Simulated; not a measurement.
`CB/C(F)=C\O` and `C=C(F)BC` differ in one atom or group.

PBE0-D4/def2-TZVP geometries, multiplicity 1. Each molecule was computed in one conformer, which needn't be the lowest.

```json
{"property": "HOMO energy (ωB97M-V/def2-TZVPP) / eV", "`CB/C(F)=C\\O`": "-9.08"}
{"property": "size of the dipole moment (PBE/def2-TZVPP) / D", "`CB/C(F)=C\\O`": "2.96"}
{"property": "LUMO energy (B3LYP/def2-TZVPP) / eV", "`CB/C(F)=C\\O`": "-1.72"}
{"property": "HOMO energy (PBE0/def2-TZVPP) / eV", "`CB/C(F)=C\\O`": "-6.89"}
{"property": "LUMO energy (PBE0/def2-TZVPP) / eV", "`CB/C(F)=C\\O`": "-1.51"}
{"property": "LUMO energy (ωB97M-V/def2-TZVPP) / eV", "`CB/C(F)=C\\O`": "0.49"}
```

Question: What does the change do to each property? (An estimate is asked.)

Answer: Computed: 
| property | `C=C(F)BC` | shift |
| --- | --- | --- |
| HOMO energy (ωB97M-V/def2-TZVPP) / eV | -10.17 | -1.09 |
| size of the dipole moment (PBE/def2-TZVPP) / D | 1.89 | -1.07 |
| LUMO energy (B3LYP/def2-TZVPP) / eV | -2.19 | -0.47 |
| HOMO energy (PBE0/def2-TZVPP) / eV | -7.94 | -1.05 |
| LUMO energy (PBE0/def2-TZVPP) / eV | -1.98 | -0.47 |
| LUMO energy (ωB97M-V/def2-TZVPP) / eV | 0.05 | -0.44 |

With PBE0 the HOMO falls by 1.05 eV and the LUMO falls by 0.47 eV, so the gap widens by about 0.58 eV. PBE moves the HOMO by -1.06 eV and ωB97M-V by -1.09 eV. Dipoles are sizes alone; their direction can turn.

B3LYP here is the variant with VWN-RPA as its local correlation; programs differ in this.

Positive LUMOs are unbound, so they and the gaps depend on the basis.

Wall-clock times of runs on species here (11 to 12 atoms): PBE0-D4/def2-TZVPP single point (2 runs), 1.1 to 2.3 s each; B97M-V/def2-TZVPP single point, 3 s; wB97M-V/def2-TZVPP single point (2 runs), 3.9 to 9 s each; PBE0-D4/def2-TZVP relaxation (2 runs), 9 to 52 s each; PBE0-D4/def2-TZVP vibrational analysis, 59 s. They ran on 4 threads of Arm Neoverse V2 or Intel Xeon 6975P-C. The hosts were shared, so the times are rough. The program was a development build.
